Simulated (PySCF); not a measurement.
HF₂InS (SMILES [F][In]([F])[SH]), singlet, geometry from GFN2-xTB (such geometries of metal compounds can be far from the true shape) (core potentials on In).

PySCF was given this input:
```python
from pyscf import gto, scf, dft, solvent

mol = gto.Mole()
mol.atom = '''
    In   -0.249544    0.109158   -0.019336
    F    -2.188201   -0.274604   -0.106491
    F     0.265895    2.022063   -0.088870
    S     1.692750   -1.304385    0.160032
    H     2.444414   -0.205709    0.145195
'''
mol.basis = 'def2-svp'
mol.ecp = {'In': 'def2-svp'}
mol.charge = 0
mol.spin = 0
mol.verbose = 4
mol.build()

mf = dft.RKS(mol)
mf.xc = 'pbe0'
mf = mf.PCM()
mf.with_solvent.method = 'COSMO'
mf.with_solvent.eps = 35.688
mf.kernel()
mf.analyze()
```

What does this run give for the HOMO-LUMO gap, total energy, number of basis functions, nuclear repulsion energy, HOMO energy, dipole moment?


* **HOMO-LUMO gap**: 5.38 eV
* **total energy**: -788.0900 Eh
* **number of basis functions**: 77
* **nuclear repulsion energy**: 240.5142 Eh
* **HOMO energy**: -7.80 eV
* **dipole moment**: 2.40 D
